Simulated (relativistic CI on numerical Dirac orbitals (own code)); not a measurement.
Calculated levels, Th XVII

Calculated at this level of theory: Dirac-Coulomb-Breit CI, orbitals from a KLI potential per configuration, a model potential for QED, unscaled Slater integrals (own radial code, finite nucleus).

Configuration list (outside the closed core [Kr] 4d10 4f14): 5s²5p⁶5d⁶, 5s²5p⁶5d⁵5f, 5s²5p⁵5d⁷, 5s²5p⁶5d⁵6s, 5s²5p⁴5d⁸, 5s²5p⁶5d⁵5g, 5s²5p⁶5d⁵6p, 5s²5p⁶5d⁴6s², 5s5p⁶5d⁷, 5s²5p⁶5d⁴5f6s, 5s²5p⁶5d⁵6d, 5p⁶5d⁸, 5s²5p⁶5d⁵7s, 5s5p⁶5d⁵6s², 5s5p⁶5d⁶6s, 5p⁶5d⁷6s. Levels of other configurations are missing.

The lowest level is 5s²5p⁶5d⁶ ⁵D4, with 43 % of that term; Hund's rules for 5s²5p⁶5d⁶ give ⁵D with J = 4, in agreement.

```
No.  Configuration  Term  J  E (cm⁻¹)    %  Next component (%)      jj configuration (%)
  1      5s²5p⁶5d⁶    ⁵D  4         0   43               37 ³F              5d5/2^2 (91)
  2      5s²5p⁶5d⁶    ³P  2     10825   42               20 ⁵D              5d5/2^2 (92)
  3      5s²5p⁶5d⁶    ³P  0     33691   45               28 ¹S              5d5/2^2 (78)
  4      5s²5p⁶5d⁶    ⁵D  3     50326   73               18 ³F      5d3/2^3 5d5/2^3 (93)
  5      5s²5p⁶5d⁶    ⁵D  1     57024   57               29 ³P      5d3/2^3 5d5/2^3 (93)
  6      5s²5p⁶5d⁶    ⁵D  4     57721   38               23 ³H      5d3/2^3 5d5/2^3 (90)
  7      5s²5p⁶5d⁶    ³G  5     72304   59               40 ³H     5d3/2^3 5d5/2^3 (100)
  8      5s²5p⁶5d⁶    ³H  6     74352   71               29 ¹I      5d3/2^3 5d5/2^3 (98)
  9      5s²5p⁶5d⁶    ³F  2     79392   50               26 ¹D      5d3/2^3 5d5/2^3 (91)
 10      5s²5p⁶5d⁶    ³G  3     81859   29               28 ³F      5d3/2^3 5d5/2^3 (95)
 11      5s²5p⁶5d⁶    ³P  0     97845   80               13 ¹S      5d3/2^3 5d5/2^3 (72)
 12      5s²5p⁶5d⁶    ³D  2     98955   36               22 ³F      5d3/2^3 5d5/2^3 (70)
 13      5s²5p⁶5d⁶    ³P  1    100527   49               43 ³D      5d3/2^3 5d5/2^3 (91)
 14      5s²5p⁶5d⁶    ³G  4    103129   37               35 ¹G      5d3/2^3 5d5/2^3 (88)
 15      5s²5p⁶5d⁶    ³F  3    108235   53               37 ¹F      5d3/2^3 5d5/2^3 (98)
 16      5s²5p⁶5d⁶    ⁵D  2    114611   44               38 ³P      5d3/2^2 5d5/2^4 (84)
 17      5s²5p⁶5d⁶    ⁵D  0    119138   54               44 ¹S      5d3/2^2 5d5/2^4 (89)
 18      5s²5p⁶5d⁶    ³H  4    127327   41               41 ³F      5d3/2^2 5d5/2^4 (96)
 19      5s²5p⁶5d⁶    ³D  3    132290   31               21 ⁵D      5d3/2^2 5d5/2^4 (86)
 20      5s²5p⁶5d⁶    ³H  5    135198   59               40 ³G     5d3/2^2 5d5/2^4 (100)
 21      5s²5p⁶5d⁶    ³G  3    142467   46               40 ³F      5d3/2^2 5d5/2^4 (96)
 22      5s²5p⁶5d⁶    ¹I  6    144066   71               29 ³H      5d3/2^2 5d5/2^4 (98)
 23      5s²5p⁶5d⁶    ³P  1    148086   54               43 ³D      5d3/2^2 5d5/2^4 (88)
 24      5s²5p⁶5d⁶    ³P  2    153541   32               32 ³F      5d3/2^2 5d5/2^4 (90)
 25      5s²5p⁶5d⁶    ¹G  4    154344   55               22 ³F      5d3/2^2 5d5/2^4 (90)
 26      5s²5p⁶5d⁶    ³F  2    170723   73               13 ³P      5d3/2^2 5d5/2^4 (95)
 27      5s²5p⁶5d⁶    ³F  4    178354   62               27 ¹G      5d3/2^2 5d5/2^4 (92)
 28      5s²5p⁶5d⁶    ³P  1    186865   67               33 ⁵D        5d3/2 5d5/2^5 (96)
 29      5s²5p⁶5d⁶    ¹D  2    208243   84                8 ³P      5d3/2^2 5d5/2^4 (93)
 30      5s²5p⁶5d⁶    ¹G  4    212824   49               19 ³F        5d3/2 5d5/2^5 (89)
 31      5s²5p⁶5d⁶    ³P  2    219258   39               26 ¹D        5d3/2 5d5/2^5 (92)
 32      5s²5p⁶5d⁶    ³F  3    222592   41               27 ¹F        5d3/2 5d5/2^5 (94)
 33      5s²5p⁶5d⁶    ¹S  0    227956   67               27 ³P      5d3/2^2 5d5/2^4 (72)
 34      5s²5p⁶5d⁶    ³P  0    277298   46               46 ¹S              5d5/2^6 (76)
 35      5d⁵(6S)6s    ⁷S  3    655138   32               32 ⁵P             5d5/2 6s (75)
 36      5d⁵(4P)6s    ³P  2    670603   20               18 ³F             5d5/2 6s (93)
 37      5d⁵(6S)6s    ⁷S  3    701255   35               18 ³F   5d3/2^3 5d5/2^2 6s (64)
 38      5d⁵(6S)6s    ⁵S  2    713397   35               27 ⁵G   5d3/2^3 5d5/2^2 6s (92)
 39      5d⁵(4G)6s    ⁵G  4    723656   33               23 ⁵D   5d3/2^3 5d5/2^2 6s (97)
 40      5d⁵(4D)6s    ⁵D  2    727541   36               26 ⁵P   5d3/2^3 5d5/2^2 6s (93)
 41      5d⁵(4G)6s    ⁵G  6    728927   48               36 ³H   5d3/2^3 5d5/2^2 6s (93)
 42      5d⁵(4D)6s    ⁵D  1    730007   35               23 ⁵P   5d3/2^3 5d5/2^2 6s (93)
 43      5d⁵(4G)6s    ⁵G  5    732069   43               22 ³H   5d3/2^3 5d5/2^2 6s (91)
 44      5d⁵(4G)6s    ⁵G  3    733514   33               16 ³F   5d3/2^3 5d5/2^2 6s (88)
 45      5d⁵(4D)6s    ⁵D  3    739839   36               18 ³D   5d3/2^3 5d5/2^2 6s (86)
 46      5d⁵(4G)6s    ³G  5    742016   39               26 ¹H   5d3/2^3 5d5/2^2 6s (97)
 47      5d⁵(4G)6s    ³G  4    745722   39               18 ³F   5d3/2^3 5d5/2^2 6s (92)
 48      5d⁵(4P)6s    ⁵P  1    746626   30               22 ³D   5d3/2^3 5d5/2^2 6s (85)
 49      5d⁵(4D)6s    ³D  2    748032   36               21 ³F   5d3/2^3 5d5/2^2 6s (82)
 50      5d⁵(2F)6s    ³F  4    751095   40               21 ⁵F   5d3/2^3 5d5/2^2 6s (89)
 51      5d⁵(4D)6s    ⁵D  0    751984   43               42 ³P   5d3/2^3 5d5/2^2 6s (76)
 52      5d⁵(2G)6s    ³G  3    757320   33               27 ³F   5d3/2^3 5d5/2^2 6s (92)
 53      5d⁵(2D)6s    ³D  3    769712   33               16 ⁷S   5d3/2^2 5d5/2^3 6s (64)
 54     5p⁵5d⁷(4F)   ⁵G°  6    771019   74              21 ³H°      5p3/2^3 5d5/2^3 (87)
 55      5d⁵(2D)6s    ³D  1    771541   53               25 ⁵F   5d3/2^3 5d5/2^2 6s (70)
 56      5d⁵(2D)6s    ³D  2    774827   48               14 ⁵D   5d3/2^3 5d5/2^2 6s (56)
 57      5d⁵(2D)6s    ¹D  2    778425   30               20 ⁵S   5d3/2^2 5d5/2^3 6s (71)
 58      5d⁵(4D)6s    ⁵D  4    779999   44               26 ⁵G   5d3/2^2 5d5/2^3 6s (90)
 59     5p⁵5d⁷(4F)   ⁵F°  5    782438   38              37 ³G°      5p3/2^3 5d5/2^3 (85)
 60     5p⁵5d⁷(2P)   ³D°  3    784221   52              13 ³F°      5p3/2^3 5d5/2^3 (84)
 61      5d⁵(4G)6s    ⁵G  5    784550   47               29 ³G   5d3/2^2 5d5/2^3 6s (90)
 62      5d⁵(2I)6s    ³I  6    784642   47               38 ⁵G   5d3/2^2 5d5/2^3 6s (94)
 63     5p⁵5d⁷(2D)   ³P°  0    787578   54              34 ¹S°      5p3/2^3 5d5/2^3 (93)
 64      5d⁵(4D)6s    ³D  3    791505   43               24 ³G   5d3/2^2 5d5/2^3 6s (94)
 65      5d⁵(4D)6s    ⁵D  0    792712   55               24 ³P   5d3/2^2 5d5/2^3 6s (86)
 66      5d⁵(4D)6s    ⁵D  1    793497   33               26 ³D   5d3/2^2 5d5/2^3 6s (92)
 67      5d⁵(4G)6s    ³G  5    795108   62               36 ³I   5d3/2^2 5d5/2^3 6s (99)
 68      5d⁵(2I)6s    ³I  7    795808  100                      5d3/2^2 5d5/2^3 6s (100)
 69      5d⁵(4P)6s    ⁵P  2    796340   43               17 ⁵F   5d3/2^2 5d5/2^3 6s (87)
 70     5p⁵5d⁷(2P)   ³P°  2    797641   26              20 ³D°      5p3/2^3 5d5/2^3 (70)
```

Energies count from the lowest computed level; ° marks odd parity. Percentages are summed over parent terms; the parents shown are those of the largest component, closed shells are left out there. Filled j subshells are mostly left out of the jj labels.

The mean weight of the leading LS term, summed over parents, in these 70 levels is 47 %, and that of the leading jj configuration (from the same eigenvectors) 88 %, so jj coupling describes them better and the LS labels are nominal.

At this charge energies of transitions that change n are usually good to better than 1 %, and those within a shell (Δn = 0) to a few per cent. Terms inside the open d or f shell come out 10 to 20 % too wide with unscaled integrals.

LS names give the leading component of a level, which can be under half, so a name can repeat, a term be missing and a line seem to break the LS rules.

Timing: the run behind this took 6.7 s of wall time on one thread (processor not recorded).
